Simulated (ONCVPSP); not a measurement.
## ytterbium: ONCV pseudisation with PBEsol, scalar-relativistic reference atom.

The input file (ONCVPSP 4.0.1):

```
# ATOM AND REFERENCE CONFIGURATION
# atsym  z   nc   nv     iexc    psfile
  Yb 70.00   10    3  -116133      upf
#
#   n    l    f
    1    0    2.00
    2    0    2.00
    2    1    6.00
    3    0    2.00
    3    1    6.00
    3    2   10.00
    4    0    2.00
    4    1    6.00
    4    2   10.00
    5    0    2.00
    4    3   14.00
    5    1    6.00
    6    0    2.00
#
# PSEUDOPOTENTIAL AND OPTIMIZATION
# lmax
    3
#
#   l,   rc,      ep,       ncon, nbas, qcut
    0    2.50    0.00    4    7    2.20
    1    2.15    0.00    4    7    6.20
    2    2.20    0.13    5    9    4.30
    3    0.75    0.00    5   10   19.60
#
# LOCAL POTENTIAL
# lloc, lpopt,  rc(5),   dvloc0
    3    5    0.75    0.00
#
# VANDERBILT-KLEINMAN-BYLANDER PROJECTORs
# l, nproj, debl
    0    2    2.20
    1    2    0.60
    2    2    2.30
    3    0    1.00
#
# MODEL CORE CHARGE
# icmod, fcfact, rcfact
    2    0.65    1.15
#
# LOG DERIVATIVE ANALYSIS
# epsh1, epsh2, depsh
   -3.00    5.00    0.02
#
# OUTPUT GRID
# rlmax, drl
    6.00    0.01
#
# TEST CONFIGURATIONS
# ncnf
    4
# nvcnf
#   n    l    f
    3
    4    3   14.00
    5    1    6.00
    6    0    1.00
#
    3
    4    3   14.00
    5    1    6.00
    6    0    0.00
#
    3
    4    3   13.00
    5    1    6.00
    6    0    0.00
#
    4
    4    3   14.00
    5    1    6.00
    6    0    1.50
    5    2    0.50
#
```

Command:

```bash
oncvpsp.x < Yb.dat > Yb.out
```

Resulting log (shortened: citation, most of the input echo, consistency checks and plot data are left out):

```
ONCVPSP  (Optimized Norm-Conservinng Vanderbilt PSeudopotential)
scalar-relativistic version 4.0.1

LXC   Exchange
LXC     Perdew, Burke & Ernzerhof SOL (GGA)
LXC   Correlation
LXC     Perdew, Burke & Ernzerhof SOL (GGA)

sratom123: lschfb convergence ERROR n,l,iter=   4   3   2
```

The run stopped because the all-electron bound-state solver failed for one shell.

The run took about 0.02 s on one core of a shared server CPU.
